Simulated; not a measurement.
Species: Db II. Configuration: [Rn] 5f14 6d1.5 7s2 7p0.5 (fractional occupations, a model configuration). Method: Dirac Kohn-Sham, PBE, spin-unpolarised, spherical densities, finite nucleus; open shells fill j = l - 1/2 first; Fermi nuclear charge, rms radius 5.96 fm (estimated from 0.836 A^(1/3) + 0.57 fm); computed with a radial shooting solver on a logarithmic mesh with Libxc functionals.

Spin-orbit splittings of the eigenvalues, e(l+1/2) - e(l-1/2), with zeta = 2 splitting/(2l+1) and mean radii in bohr:

2p: occ. 6; splitting (eV) 7571; zeta (eV) 5048; <r> j=l-1/2 0.03592; <r> j=l+1/2 0.04810
3p: occ. 6; splitting (eV) 1803; zeta (eV) 1202; <r> j=l-1/2 0.1111; <r> j=l+1/2 0.1328
3d: occ. 10; splitting (eV) 331.9; zeta (eV) 132.8; <r> j=l-1/2 0.1136; <r> j=l+1/2 0.1197
4p: occ. 6; splitting (eV) 500.1; zeta (eV) 333.4; <r> j=l-1/2 0.2531; <r> j=l+1/2 0.2937
4d: occ. 10; splitting (eV) 85.91; zeta (eV) 34.36; <r> j=l-1/2 0.2861; <r> j=l+1/2 0.2974
4f: occ. 14; splitting (eV) 24.53; zeta (eV) 7.009; <r> j=l-1/2 0.2781; <r> j=l+1/2 0.2834
5p: occ. 6; splitting (eV) 135.1; zeta (eV) 90.07; <r> j=l-1/2 0.5285; <r> j=l+1/2 0.6120
5d: occ. 10; splitting (eV) 19.68; zeta (eV) 7.874; <r> j=l-1/2 0.6599; <r> j=l+1/2 0.6872
5f: occ. 14; splitting (eV) 3.336; zeta (eV) 0.9532; <r> j=l-1/2 0.8869; <r> j=l+1/2 0.9131
6p: occ. 6; splitting (eV) 22.83; zeta (eV) 15.22; <r> j=l-1/2 1.218; <r> j=l+1/2 1.479
6d: occ. 1.5; splitting (eV) 1.390; zeta (eV) 0.5558; <r> j=l-1/2 2.172; <r> j=l+1/2 2.328
7p: occ. 0.5; splitting (eV) 2.138; zeta (eV) 1.425; <r> j=l-1/2 3.513; <r> j=l+1/2 4.249

The run behind this took 0.25 s of wall time on one thread (processor not recorded).
